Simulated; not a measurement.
Results at the PBE0-D4/def2-TZVP geometry: HOMO–LUMO gap (B3LYP/def2-TZVPP) 6.33 eV; size of the dipole moment (PBE/def2-TZVPP) 1.83 D; HOMO energy (B3LYP/def2-TZVPP) -6.79 eV.

Which molecule gave them?
A. `ClC1C[SiH2]1`
B. `NC(=O)[SiH](F)Cl`
C. `C=C[NH][GeH2][F]`
D. `F[Si]1(F)BC1`

A. The others give `C=C[NH][GeH2][F]`: 6.17, 1.93, -6.12; `NC(=O)[SiH](F)Cl`: 6.19, 2.89, -7.28; `F[Si]1(F)BC1`: 5.59, 0.97, -7.30.

B3LYP here is the variant with VWN-RPA as its local correlation; programs differ in this.

Wall times of runs on species here: PBE0-D4/def2-TZVP vibrational analysis (2 runs), 68 to 86 s each. They ran on 2 threads of Intel Xeon 6975P-C. Shared hosts; development build.
